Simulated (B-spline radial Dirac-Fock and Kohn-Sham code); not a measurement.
# Internal conversion coefficients of Rg at 16.1 keV

Z = 111 (roentgenium), transition energy 16.1 keV. The computed values come from a radial finite-basis atomic code: a Dirac-Hartree-Slater potential of the neutral atom with a Latter tail (no hole, which puts coefficients of high multipoles low close above an edge), finite nucleus with surface currents. The K shell is not open to conversion at this energy. Subshells that would emit electrons below 1 keV are left out.

The run's input, task.json:

```json
{"items": [{
  "Z": 111,
  "q": 0,
  "cfg": [[1, 0, 2], [2, 0, 2], [2, 1, 6], [3, 0, 2], [3, 1, 6], [3, 2, 10], [4, 0, 2], [4, 1, 6], [4, 2, 10], [4, 3, 14], [5, 0, 2], [5, 1, 6], [5, 2, 10], [5, 3, 14], [6, 0, 2], [6, 1, 6], [6, 2, 10], [7, 0, 1]],
  "A": 282,
  "rrms": 6.0522,
  "do": "conversion",
  "gamma": [16.1],
  "edges": {"M1": 10181.9, "M2": 9717.98, "M3": 7206.49, "M4": 6457.88, "M5": 6022.15, "N1": 2901.13, "N2": 2670.86, "N3": 1955.09, "N4": 1590.48, "N5": 1473.1, "N6": 993.06, "N7": 958.4, "O1": 745.87, "O2": 642.37, "O3": 438.08, "O4": 285.31, "O5": 255.99, "O6": 75.68, "O7": 69.52, "P1": 132.18, "P2": 95.04}
}]}
```

Launch: `python xray2_run.py task.json out`

```tsv
subshell	electron energy (keV)	E1	E2	M2	M3	M4
M1	5.92	0.259	1500	306000	2.27e+07	6.81e+08
M2	6.38	0.509	53600	13100	370000	6.00e+06
M3	8.89	1.20	45300	192000	2.33e+08	4.58e+10
M4	9.64	0.996	841	4560	2.23e+06	2.78e+08
M5	10.08	1.21	288	86.5	7.32e+06	2.14e+10
total		5.78	143000	736000	3.84e+08	1.03e+11
```

Question: For a pure E2 transition, what fraction of decays emits a photon?

Answer: 1/(1 + α) = 6.99e-06 with the total α = 143000; the total includes the outer subshells that are not listed.
